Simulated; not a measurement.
Species: Fr0.75+. Configuration: [Xe] 4f14 5d10 6s(up 1, down 0.25) 6p6 7s1 (fractional occupations, a model configuration). Method: scalar-relativistic Kohn-Sham, PBEsol, spin-polarised, spherical densities, finite nucleus; open shells are filled with parallel spins first (spin-orbit coupling, left out, can overturn this in heavy ions); Fermi nuclear charge, rms radius 5.6951 fm; computed with a radial shooting solver on a logarithmic mesh with Libxc functionals.

Unscreened Slater integrals over Kohn-Sham orbitals (hartree). They are taken over the spin-up orbitals.

F0(7s,7s): 0.19980
F0(7s,6p): 0.24346
G1(7s,6p): 0.026145
F0(7s,6s): 0.24977
G0(7s,6s): 0.010638
F0(7s,5d): 0.25969
G2(7s,5d): 0.0096184
F0(6p,6p): 0.41412
F2(6p,6p): 0.22538
F0(6p,6s): 0.45544
G1(6p,6s): 0.28250
F0(6p,5d): 0.50838
F2(6p,5d): 0.16523
G1(6p,5d): 0.053964
G3(6p,5d): 0.049340
F0(6s,6s): 0.51817
F0(6s,5d): 0.61146
G2(6s,5d): 0.11392
F0(5d,5d): 0.87192
F2(5d,5d): 0.46123
F4(5d,5d): 0.31198

Timing: the calculation behind this took 0.32 s of wall time on one thread (processor not recorded).
